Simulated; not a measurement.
**Abstraction of H: H2O2 + C2H6Sb → HO2 + C2H7Sb**

Species: H2O2 `OO`, singlet; C2H6Sb `C[CH2][SbH]`, doublet; HO2 (hydroperoxy) `[O]O`, doublet; C2H7Sb `C[CH2][SbH2]`, singlet. A radical takes H: the energy is the difference in strength between the O–H bond broken and the Sb–H bond made.

Shapes, held fixed at every level: PBE0-D4/def2-TZVP. Flexible molecules stand in one conformer, not always the lowest. Programs: an electronic-structure code. The zero-point and thermal change to 298 K, harmonic and unscaled (PBE0-D4/def2-TZVP), is -12.2 kJ/mol.

**Question.** Estimate ΔH(298 K) of this reaction.

**Answer.** The highest level, CCSD(T)/def2-TZVPP, gives ΔH(298 K) = +77.8 kJ/mol; the levels span +64.4 to +107.5. The column of differences is taken from that level and isn't an error. No measured value is set beside it here. Open shells run unrestricted. For atoms past krypton def2 sets carry core potentials with scalar relativity. Outer-core shells of Sb are correlated, in sets that cover them unevenly. Core time is wall time times threads, on shared x86 and Arm servers, and rough.

```json
{"level": "MP2/def2-TZVPP", "kind": "perturbation theory", "ΔH(298 K) (kJ/mol)": "+107.5", "less CCSD(T)/def2-TZVPP": "+29.7", "core time (sum over the molecules)": "–"}
{"level": "r2SCAN-D4/def2-TZVPP", "kind": "meta-GGA", "ΔH(298 K) (kJ/mol)": "+64.4", "less CCSD(T)/def2-TZVPP": "-13.4", "core time (sum over the molecules)": "50 s"}
{"level": "B3LYP-D4/def2-TZVPP", "kind": "global hybrid", "ΔH(298 K) (kJ/mol)": "+64.6", "less CCSD(T)/def2-TZVPP": "-13.2", "core time (sum over the molecules)": "39 s"}
{"level": "PBE0-D4/def2-TZVPP", "kind": "global hybrid", "ΔH(298 K) (kJ/mol)": "+65.7", "less CCSD(T)/def2-TZVPP": "-12.1", "core time (sum over the molecules)": "33 s"}
{"level": "wB97M-V/def2-TZVPP", "kind": "range-separated hybrid", "ΔH(298 K) (kJ/mol)": "+75.6", "less CCSD(T)/def2-TZVPP": "-2.2", "core time (sum over the molecules)": "1.7 min"}
{"level": "CCSD(T)/def2-SVP", "kind": "coupled cluster or CI", "ΔH(298 K) (kJ/mol)": "+71.2", "less CCSD(T)/def2-TZVPP": "-6.6", "core time (sum over the molecules)": "58 s"}
{"level": "CCSD/def2-SVP", "kind": "coupled cluster or CI", "ΔH(298 K) (kJ/mol)": "+72.3", "less CCSD(T)/def2-TZVPP": "-5.5", "core time (sum over the molecules)": "–"}
{"level": "CCSD(T)/def2-TZVPP", "kind": "coupled cluster or CI", "ΔH(298 K) (kJ/mol)": "+77.8", "less CCSD(T)/def2-TZVPP": "0.0", "core time (sum over the molecules)": "17 min"}
```

Wall times with 3 to 10 atoms in the input: PBE0-D4/def2-TZVPP single point (4 runs), 0.45 to 5.5 s each; B3LYP-D4/def2-TZVPP single point (4 runs), 0.65 to 6.5 s each; CCSD(T)/def2-SVP single point (4 runs), 0.2 to 11 s each; r2SCAN-D4/def2-TZVPP single point (4 runs), 1.1 to 7.5 s each; wB97M-V/def2-TZVPP single point (4 runs), 1.8 to 17 s each; PBE0-D4/def2-TZVP vibrational analysis (4 runs), 4 s to 3 min each; CCSD(T)/def2-TZVPP single point (4 runs), 1.1 s to 2.8 min each. They ran on 2 to 4 threads of AMD EPYC 7R13 (where recorded). Each time covers all that its run computed. Some hosts were shared, so the times are rough. The program was a development build.
